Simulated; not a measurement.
Values are calculated unless marked as measured or tabulated.
The sulfur ion S4+, configuration [He] 2s2 2p5.5 3s2 4s0.5 (fractional occupations, a model configuration). Code: a radial shooting solver on a logarithmic mesh with Libxc functionals. Model: scalar-relativistic Kohn-Sham, BP86, spin-polarised, spherical densities, point nucleus; open shells are filled with parallel spins first.

Local quantities along the radius. ELF = 1/(1 + alpha^2) is the electron localisation function; alpha = (tau - tau_W)/tau_unif compares the Pauli kinetic energy density with that of the uniform gas (summed over spins); r v_xc is r times the local exchange-correlation potential of spin up (hartree bohr). tau is taken from the large components.

| r (bohr) | ELF | alpha | r v_xc |
|---|---|---|---|
| 0.003556 | 1.000 | 0.009419 | -0.08779 |
| 0.004593 | 1.000 | 0.009729 | -0.1007 |
| 0.005934 | 1.000 | 0.01022 | -0.1172 |
| 0.007604 | 1.000 | 0.01091 | -0.1371 |
| 0.009822 | 1.000 | 0.01197 | -0.1626 |
| 0.01269 | 1.000 | 0.01353 | -0.1937 |
| 0.01639 | 1.000 | 0.01589 | -0.2309 |
| 0.02117 | 1.000 | 0.01962 | -0.2744 |
| 0.02735 | 0.999 | 0.02581 | -0.3234 |
| 0.03505 | 0.999 | 0.03640 | -0.3743 |
| 0.04527 | 0.997 | 0.05753 | -0.4268 |
| 0.05848 | 0.989 | 0.1035 | -0.4736 |
| 0.07554 | 0.955 | 0.2163 | -0.5076 |
| 0.09758 | 0.789 | 0.5179 | -0.5230 |
| 0.126 | 0.397 | 1.233 | -0.5208 |
| 0.1628 | 0.210 | 1.939 | -0.5162 |
| 0.2086 | 0.328 | 1.432 | -0.6052 |
| 0.2695 | 0.660 | 0.7172 | -0.7477 |
| 0.3482 | 0.838 | 0.4400 | -0.8457 |
| 0.4497 | 0.862 | 0.3998 | -0.8661 |
| 0.5809 | 0.723 | 0.6196 | -0.7922 |
| 0.7504 | 0.224 | 1.862 | -0.6523 |
| 0.9616 | 0.102 | 2.963 | -0.5831 |
| 1.242 | 0.588 | 0.8372 | -0.6771 |
| 1.605 | 0.760 | 0.5617 | -0.6521 |
| 2.073 | 0.092 | 3.143 | -0.5306 |
| 2.677 | 0.137 | 2.510 | -0.5679 |
| 3.459 | 0.888 | 0.3552 | -0.5699 |
| 4.432 | 0.995 | 0.07093 | -0.3924 |
| 5.725 | 1.000 | 0.02145 | -0.2466 |
| 7.396 | 1.000 | 0.009027 | -0.1943 |

On this mesh the ELF has minima near r = 0.16, 0.96, 2.4 bohr, which separate the shells, and maxima near 0.40 (0.86), 1.4 (0.82).

Cost: the run behind this took 0.15 s of wall time on one thread (processor not recorded).
